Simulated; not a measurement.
Program: an electronic-structure code. Geometries: PBE0-D4/def2-TZVP. ΔE: electronic, gas phase. CCSD(T)/CBS adds triple-zeta CCSD(T) − MP2 to the extrapolated MP2 energy (def2 sets, frozen cores). This one scheme is used for every species. Functionals use def2-TZVPP. B3LYP here is the variant with VWN-RPA as its local correlation; programs differ in this. One conformer a species, not always the lowest.

Reaction (ligand exchange at the Si–C bond): `C[SiH2]C(O)O` + `CCS` → `CCS[SiH2]C` + `OCO`

(1) Is it downhill or uphill in electronic energy at CCSD(T)/CBS, and by how much? (Estimate.)

(2) What do these levels give: PBE-D4, r2SCAN-D4, B2PLYP, PBE, r2SCAN, B3LYP, MP2/def2-TZVPP, HF/def2-QZVPP, MP2/def2-QZVPP, SCS-MP2/def2-QZVPP, HF/CBS(def2), CCSD/CBS(def2)? (Estimate.)

Largest T1 diagnostic among the species: 0.011.

## Answers

(1) Computed: Downhill: ΔE = -20.8 kcal/mol.

(2) The program gave: PBE-D4 -20.0, r2SCAN-D4 -20.6, B2PLYP -20.2, PBE -19.5, r2SCAN -20.5, B3LYP -19.3, MP2/def2-TZVPP -21.8, HF/def2-QZVPP -21.4, MP2/def2-QZVPP -22.1, SCS-MP2/def2-QZVPP -21.4, HF/CBS(def2) -21.4, CCSD/CBS(def2) -20.7 kcal/mol.

The D4 term adds −0.9 kcal/mol with B3LYP and −0.5 kcal/mol with PBE0; it sums over pairs of atoms, weighted by their polarisabilities, and B3LYP, whose exchange is more repulsive, gets the larger term. From PBE to PBE0 (25 % exact exchange), in def2-TZVPP and without D4, ΔE moves by −1.1 kcal/mol.

Wall-clock times of runs on species here (7 to 15 atoms): PBE-D4/def2-TZVPP single point (4 runs), 1.1 to 2.7 s each on 2 to 4 threads, plus one NVIDIA H100 GPU for one of the runs; PBE0-D4/def2-TZVP vibrational analysis, 50 s on 4 threads. They ran on various AMD EPYC and Intel Xeon processors. The hosts and some GPUs were shared, so the times are rough. The program was a development build.
